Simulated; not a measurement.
Input (PBE/def2-TZVPD):

Input:
```yaml
crystal:
  periodic: [false, false, false]
  atoms:
    - {symbol: Ta, position_ang: [0.08181399, -0.11521912, 0.10963422]}
    - {symbol: O, position_ang: [1.06644190, 0.21311962, -1.26050969]}
    - {symbol: F, position_ang: [-1.61155074, 0.74511541, 0.23119774]}
basis:
  gaussian:
    orbitals: def2-TZVPD
hamiltonian:
  xc: {name: PBE}
total_charge: 1
magnetization: {spin_polarized: true, initial_magnetization: 1}
```

Output:

```
Functional definition: PBE
integrals: 0.04 GiB planned
747 factors; their error is unknown
mean field: 0.40 GiB planned
mean field evaluation 1: about -6271.1288 eV, gradient 1.0e2 eV
mean field evaluation 2: about -5729.8486 eV, gradient 2.9e2 eV
mean field evaluation 4: about -6251.5860 eV, gradient 1.3e2 eV
mean field evaluation 8: about -6307.2225 eV, gradient 1.5e0 eV
mean field evaluation 16: about -6307.2242 eV, gradient 6.4e-4 eV
mean field evaluation 32: about -6306.5040 eV, gradient 4.5e0 eV
mean field -6307.22422086 eV, -231.7862149265 hartree, gradient 1.2e-5 eV, S^2 0.756186; 4 other end points of the search recorded, 0 dependent functions left out
reference -6307.22427030 eV, -231.7862167433 hartree; 15, 14 occupied and 108, 109 virtual orbitals, 747 factors
Total energy: -6307.22427030 eV, -231.7862167433 hartree
```

This state (charge 1, doublet) is run at the relaxed geometry of the species with charge 0 and multiplicity 3.
